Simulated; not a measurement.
**A geometry optimisation of CBr2F2 with B3LYP/6-31G***

The starting geometry of this gas-phase triplet was optimised with GFN2-xTB as a singlet.

```csv
atom,x (Å),y (Å),z (Å)
C,0.3524,-0.1225,0.8480
Br,-0.7503,0.4609,-0.5095
Br,-0.9408,0.7427,-3.0655
F,0.6120,-1.4116,0.8883
F,1.4622,0.5571,1.0411
```

Q: Where would you expect an optimisation with B3LYP/6-31G* to take it?

A: It loosens into CBrF2 + Br, which stay close as a complex. Contacts that open: Br2–Br3 (2.58 → 3.13 Å).

The energy falls by 0.77 eV over 12 steps:

```
step  E − E(last) (eV)
   1             0.766
   2             0.275
   3             0.144
   5             0.058
   6             0.031
   7             0.013
   8             0.001
  10             0.000
  11             0.000
  12             0.000
```

Final geometry (Å):

```xyz
5

C     0.3809   -0.1309    0.8024
Br   -1.3342    0.6560    0.2256
Br   -0.2805    0.4289   -2.7092
F     0.5553   -1.3568    0.3638
F     1.4141    0.6294    0.5198
```

The end wasn't checked by frequencies. Open shells are spin-unrestricted. The triplet needn't be the ground state. Run with an electronic-structure code, 93 s on 2 threads of Arm Neoverse V1, with other jobs on the host.
